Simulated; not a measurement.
No I, configuration [Rn] 5f14 7s2 (the NIST ground configuration). All-electron calculation, scalar-relativistic Kohn-Sham, LDA (Slater exchange, Perdew-Wang correlation), spin-unpolarised, spherical densities, point nucleus. Program: a radial shooting solver on a logarithmic mesh with Libxc functionals.

Normalised radial functions P(r) = r R(r), r in bohr:

r	5s	5p	7s
0.0006781	0.1773	0.0048	0.0216
0.0009338	0.2118	0.0079	0.0258
0.001286	0.2494	0.0129	0.0303
0.001785	0.2886	0.0214	0.0351
0.002458	0.3226	0.0350	0.0393
0.003386	0.3444	0.0565	0.0419
0.004662	0.3415	0.0901	0.0415
0.006421	0.2973	0.1406	0.0361
0.008842	0.1936	0.2123	0.0235
0.01227	0.0146	0.3070	0.0017
0.0169	-0.2150	0.4057	-0.0263
0.02328	-0.4309	0.4699	-0.0525
0.03206	-0.5011	0.4267	-0.0608
0.04415	-0.2801	0.1956	-0.0334
0.0608	0.2295	-0.2204	0.0289
0.0844	0.6844	-0.6053	0.0831
0.1162	0.4736	-0.5117	0.0540
0.1601	-0.4415	0.2097	-0.0591
0.2204	-0.9988	0.8870	-0.1151
0.3035	-0.1502	0.4931	0.0109
0.418	1.2863	-0.8018	0.1611
0.5757	1.6017	-1.5392	0.0599
0.7991	0.8203	-1.0893	-0.2010
1.101	0.2005	-0.3867	-0.2302
1.516	0.0215	-0.0679	0.0528
2.087	0.0008	-0.0052	0.4045
2.874	0.0000	-0.0001	0.5791
3.958	0.0000	0.0000	0.5162
5.495	0.0000	0.0000	0.3071
7.567	0.0000	0.0000	0.1184
10.42	0.0000	0.0000	0.0264

5s: eigenvalue -474.14 eV, 4 radial nodes at r = 0.0125, 0.0534, 0.139, 0.314 bohr, <r> = 0.544 bohr, 90 % of the charge inside 0.766 bohr. 5p: eigenvalue -302.31 eV, 3 radial nodes at r = 0.0519, 0.148, 0.346 bohr, <r> = 0.621 bohr, 90 % of the charge inside 0.882 bohr. 7s: eigenvalue -4.345 eV, 6 radial nodes at r = 0.0125, 0.0531, 0.137, 0.298, 0.621, 1.45 bohr, <r> = 3.71 bohr, 90 % of the charge inside 5.53 bohr.

Run time: the run behind this needed 0.23 s (wall time) on one thread (processor not recorded).
